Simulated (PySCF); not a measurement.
# C2H6Cl2S2Zn2: core ionisation energies

Species: (ClZn-mu-SMe)2, C₂H₆Cl₂S₂Zn₂ (singlet state).
Structure used (PBE0-D3(BJ)/def2-SVP), in Å, numbered top down from 1:
```xyz
14
C2H6Cl2S2Zn2 angstrom
Zn    -1.3337    0.6747    0.6293
Cl    -2.9973   -0.3144   -0.2810
S      0.0545    2.1991   -0.4879
C     -0.1623    1.5854   -2.2057
Zn     1.5040    0.5678    0.3791
Cl     3.0857   -0.4515   -0.6305
S      0.1939   -0.0743    2.2283
C      0.0806   -1.8901    2.0311
H     -0.9972    0.8726   -2.2501
H      0.7652    1.1050   -2.5444
H     -0.3869    2.4482   -2.8451
H     -0.7626   -2.2477    2.6359
H      1.0133   -2.3362    2.3992
H     -0.0767   -2.1823    0.9851
```

Theory: PySCF 2.14.0, delta-SCF UKS SCAN, pcX-2 on the ionised atom (unc-x2c-TZVPall on a metal), pcseg-1 elsewhere, spin-free X2C. These are vertical core ionisation energies against the vacuum level, from separate self-consistent calculations with and without the core hole.

Question: List the computed XPS lines with their assignment.

Answer: 
| atom(s) | environment | level | binding energy (eV) | 2p1/2 (eV) | count |
| --- | --- | --- | --- | --- | --- |
| Cl2/Cl6 | chlorine bonded to Zn | Cl 2p3/2 | 204.84 | 206.49 | 2 |
| Cl2/Cl6 | chlorine bonded to Zn | Cl 1s | 2827.45 | – | 2 |
| S3/S7 | sulfur bonded to C and 2 Zn | S 1s | 2477.12 | – | 2 |
| C4/C8 | carbon bonded to S and 3 H | C 1s | 291.73 | – | 2 |

Question: What is the longest wavelength that can ionise C 1s of C4/C8 vertically?

Answer: λ = hc/E = 12398.42 eV Å / 291.73 eV = 42.500 Å.

One atom of each set of topologically equivalent atoms was ionised and stands for the set; in this conformer not all members are related by symmetry, and their own values weren't computed. Not every level is listed. 2p3/2 and 2p1/2 are the ΔSCF energy of one spin-free 2p hole plus the eigenvalues of a spin–orbit and ligand-field matrix of the shell. 2p1/2 minus 2p3/2 (ligand field included): Cl 1.65 eV. No level of zinc is listed. Geometry: PBE0-D3(BJ)/def2-SVP; no solvent, vibrations or thermal averaging. Metal 2p energies of this one-determinant scheme are less reliable than its 1s energies.

The PySCF run behind this (14 atoms in its input) needed 1.9 min on one thread of Arm Neoverse V2, with a peak memory of 1 GiB. The host was shared with other jobs.
